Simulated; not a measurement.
Q: These are the eigenvalues of the occupied orbitals of an atom or ion with whole-number occupations (hartree). Method: non-relativistic Kohn-Sham, r2SCAN, spin-polarised, spherical densities, point nucleus; meta-GGA in the generalised Kohn-Sham scheme; computed with a radial shooting solver on a logarithmic mesh with Libxc functionals.

orbital  eigenvalue
1s up     -4959.036
1s down   -4959.035
2s up     -886.8650
2s down   -886.8593
2p up     -861.8528
2p down   -861.8485
3s up     -234.9278
3s down   -234.9269
3p up     -222.3317
3p down   -222.3307
3d up     -198.8135
3d down   -198.8107
4s up     -64.40730
4s down   -64.40565
4p up     -58.27551
4p down   -58.27324
4d up     -46.78425
4d down   -46.78071
4f up     -30.69015
4f down   -30.68661
5s up     -15.14280
5s down   -15.13567
5p up     -12.53474
5p down   -12.52793
5d up      -7.84646
5d down    -7.83928
6s up      -2.54525
6s down    -2.48175
5f up      -2.06551
5f down    -2.04989
6p up      -1.76962
6p down    -1.69168
6d up      -0.62433
7s up      -0.45867
7p up      -0.30028

Which element is it, and in what charge state? The configuration may be excited. Open shells, if any, are filled with parallel spins first.

A: Z = 106, seaborgium, charge +1: Sg+ in [Rn] 5f14 6d3 7s1 7p1. The list shows which subshells hold electrons but not how many an open one holds; the 1s level, -4959 hartree, gives Z - s = 99.6 by -(Z - s)^2/2, which with screening narrows Z to a few neighbours, and the depths of the outer levels then fix element, charge and occupations together.

The calculation behind this needed 0.28 s (wall time) on one thread (processor not recorded).
